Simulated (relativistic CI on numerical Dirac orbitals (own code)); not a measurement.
## Calculated levels, Th⁵⁴⁺

These numbers are calculated, not measured: Dirac-Coulomb-Breit CI, KLI orbitals optimised for each configuration, model QED, unscaled Slater integrals (own radial code, finite nucleus).

Configuration list (outside the closed core [Ar] 3d10): 4s²4p⁶, 4s²4p⁵4d, 4s²4p⁵4f, 4s4p⁶4d, 4s4p⁶4f, 4p⁶4d4f, 4s²4p⁵5s, 4p⁶4d², 4p⁵4d³, 4p⁵4d²4f, 4p⁵4d²5s, 4p⁶4f², 4p⁵4d4f², 4p⁵4f³, 4p⁵4f²5s. Double excitations out of closed p, d and f shells are left out; levels of such configurations are missing from the list, as are those of other unlisted configurations, and high levels can miss mixing partners.

```
No.  Configuration  Term  J   E (Ry)    %  Landé g        jj configuration (%)
  1         4s²4p⁶    ¹S  0    0.000  100                         closed (100)
  2       4s²4p⁵4d   ³P°  0   15.157  100                  4p3/2^3 4d3/2 (100)
  3       4s²4p⁵4d   ³P°  1   15.705   67    1.170          4p3/2^3 4d3/2 (97)
  4       4s²4p⁵4d   ³F°  3   15.901   56    1.063         4p3/2^3 4d3/2 (100)
  5       4s²4p⁵4d   ³D°  2   16.051   53    1.067         4p3/2^3 4d3/2 (100)
  6       4s²4p⁵4d   ³F°  4   19.562  100    1.243         4p3/2^3 4d5/2 (100)
  7       4s²4p⁵4d   ¹D°  2   19.816   47    1.201         4p3/2^3 4d5/2 (100)
  8       4s²4p⁵4d   ³D°  3   20.343   70    1.227         4p3/2^3 4d5/2 (100)
  9       4s²4p⁵4d   ¹P°  1   22.059   53    0.967          4p3/2^3 4d5/2 (95)
 10       4s²4p⁵4d   ³F°  2   35.308   73    0.761   4p1/2 4p3/2^4 4d3/2 (100)
 11       4s²4p⁵4d   ¹P°  1   37.267   45    0.840    4p1/2 4p3/2^4 4d3/2 (98)
 12       4s²4p⁵4f    ³D  1   38.161   98    0.493          4p3/2^3 4f5/2 (98)
 13       4s²4p⁵4f    ³D  2   38.738   65    0.993          4p3/2^3 4f5/2 (87)
 14       4s²4p⁵4f    ³G  4   38.852   55    1.030         4p3/2^3 4f5/2 (100)
 15       4s²4p⁵4f    ³F  3   39.172   53    1.005          4p3/2^3 4f5/2 (99)
 16       4s²4p⁵4d   ³P°  2   39.408   45    1.273   4p1/2 4p3/2^4 4d5/2 (100)
 17       4s²4p⁵4d   ³F°  3   39.659   43    1.104   4p1/2 4p3/2^4 4d5/2 (100)
 18       4s²4p⁵4f    ³G  5   39.797  100    1.193         4p3/2^3 4f7/2 (100)
 19       4s²4p⁵4f    ¹F  3   40.065   47    1.126          4p3/2^3 4f7/2 (98)
 20       4s²4p⁵4f    ³F  4   40.470   70    1.171         4p3/2^3 4f7/2 (100)
 21       4s²4p⁵4f    ¹D  2   40.577   64    0.944          4p3/2^3 4f7/2 (87)
 22        4s4p⁶4d    ³D  1   47.596   98    0.492               4s 4d3/2 (98)
 23        4s4p⁶4d    ³D  2   47.850   69    1.106               4s 4d3/2 (97)
 24        4s4p⁶4d    ³D  3   51.372   98    1.320               4s 4d5/2 (98)
 25        4s4p⁶4d    ¹D  2   52.194   71    1.040               4s 4d5/2 (98)
 26       4s²4p⁵4f    ³G  3   58.411   72    0.820   4p1/2 4p3/2^4 4f5/2 (100)
 27       4s²4p⁵4f    ³F  2   59.069   44    0.881    4p1/2 4p3/2^4 4f5/2 (99)
 28       4s²4p⁵4f    ³D  3   59.730   52    1.194    4p1/2 4p3/2^4 4f7/2 (98)
 29       4s²4p⁵4f    ³G  4   59.763   40    1.078   4p1/2 4p3/2^4 4f7/2 (100)
 30        4s4p⁶4f   ³F°  2   70.488  100    0.660              4s 4f5/2 (100)
 31        4s4p⁶4f   ³F°  3   70.650   76    1.056               4s 4f5/2 (96)
 32        4s4p⁶4f   ³F°  4   71.641  100    1.243              4s 4f7/2 (100)
 33        4s4p⁶4f   ¹F°  3   72.023   76    1.014               4s 4f7/2 (96)
 34       4s²4p⁵5s   ³P°  2   85.653  100    1.493            4p3/2^3 5s (100)
 35       4s²4p⁵5s   ¹P°  1   85.848   66    1.161            4p3/2^3 5s (100)
 36         4p⁶4d²    ³F  2   95.338   72    0.770                4d3/2^2 (99)
 37         4p⁶4d²    ³P  0   96.253   67                         4d3/2^2 (99)
 38         4p⁶4d²    ³F  3   99.224   99    1.076            4d3/2 4d5/2 (99)
 39         4p⁶4d²    ³P  2   99.638   50    1.170            4d3/2 4d5/2 (99)
 40         4p⁶4d²    ¹G  4   99.782   73    1.059            4d3/2 4d5/2 (99)
 41         4p⁶4d²    ³P  1   99.789   99    1.494            4d3/2 4d5/2 (99)
 42         4p⁶4d²    ³F  4  103.441   73    1.176                4d5/2^2 (99)
 43         4p⁶4d²    ¹D  2  103.784   47    1.203                4d5/2^2 (99)
 44         4p⁶4d²    ¹S  0  104.752   68                         4d5/2^2 (99)
 45       4s²4p⁵5s   ³P°  0  105.420  100               4p1/2 4p3/2^4 5s (100)
 46       4s²4p⁵5s   ³P°  1  105.515   66    1.322      4p1/2 4p3/2^4 5s (100)
 47         4p⁵4d³   ³D°  2  110.509   28    1.094        4p3/2^3 4d3/2^3 (97)
 48         4p⁵4d³   ⁵D°  1  110.748   26    1.018        4p3/2^3 4d3/2^3 (94)
 49         4p⁵4d³   ⁵D°  0  110.867   47                 4p3/2^3 4d3/2^3 (98)
 50         4p⁵4d³   ³F°  3  111.012   25    1.063        4p3/2^3 4d3/2^3 (98)
 51         4p⁵4d³   ⁵F°  3  113.985   37    1.278  4p3/2^3 4d3/2^2 4d5/2 (98)
 52         4p⁵4d³   ⁵S°  2  114.230   28    1.536  4p3/2^3 4d3/2^2 4d5/2 (97)
 53         4p⁵4d³   ⁵G°  4  114.277   32    1.192  4p3/2^3 4d3/2^2 4d5/2 (98)
 54         4p⁵4d³   ⁵D°  2  114.464   38    1.088  4p3/2^3 4d3/2^2 4d5/2 (96)
 55         4p⁵4d³   ⁵D°  1  114.518   40    0.990  4p3/2^3 4d3/2^2 4d5/2 (98)
 56         4p⁵4d³   ³P°  0  114.635   39           4p3/2^3 4d3/2^2 4d5/2 (96)
 57         4p⁵4d³   ³G°  5  114.653   32    1.145  4p3/2^3 4d3/2^2 4d5/2 (97)
 58         4p⁵4d³   ³G°  3  114.664   44    1.021  4p3/2^3 4d3/2^2 4d5/2 (97)
 59         4p⁵4d³   ³F°  4  114.678   30    1.090  4p3/2^3 4d3/2^2 4d5/2 (97)
 60         4p⁵4d³   ³H°  6  114.739   43    1.110  4p3/2^3 4d3/2^2 4d5/2 (99)
 61         4p⁵4d³   ³G°  4  115.017   33    1.093  4p3/2^3 4d3/2^2 4d5/2 (98)
 62         4p⁵4d³   ³D°  2  115.058   32    1.200  4p3/2^3 4d3/2^2 4d5/2 (98)
 63         4p⁵4d³   ³S°  1  115.062   33    1.619  4p3/2^3 4d3/2^2 4d5/2 (98)
 64         4p⁵4d³   ³G°  3  115.132   26    1.147  4p3/2^3 4d3/2^2 4d5/2 (96)
 65         4p⁵4d³   ³G°  5  115.445   31    1.073  4p3/2^3 4d3/2^2 4d5/2 (98)
 66         4p⁵4d³   ³G°  3  115.698   46    0.842  4p3/2^3 4d3/2^2 4d5/2 (66)
 67         4p⁵4d³   ³F°  4  115.753   38    1.201  4p3/2^3 4d3/2^2 4d5/2 (96)
 68         4p⁵4d³   ³P°  2  115.884   30    1.214  4p3/2^3 4d3/2^2 4d5/2 (95)
 69         4p⁵4d³   ³F°  2  116.168   32    0.856  4p3/2^3 4d3/2^2 4d5/2 (67)
 70         4p⁵4d³   ³D°  3  116.364   44    1.240  4p3/2^3 4d3/2^2 4d5/2 (95)
```

Energies count from the lowest computed level; ° marks odd parity. Filled j subshells are mostly left out of the jj labels.

The mean weight of the leading LS term, summed over parents, in these 70 levels is 59 %, and that of the leading jj configuration (from the same eigenvectors) 97 %, so jj coupling describes them better and the LS labels are nominal.

At this charge energies of transitions that change n are usually good to better than 1 %, and those within a shell (Δn = 0) to a few per cent.

LS names give the leading component of a level, which can be under half, so a name can repeat, a term be missing and a line seem to break the LS rules.

Run time: the calculation behind this needed 1.6 s on one thread of Intel Xeon Platinum 8488C (Sapphire Rapids). The host was shared with other jobs.
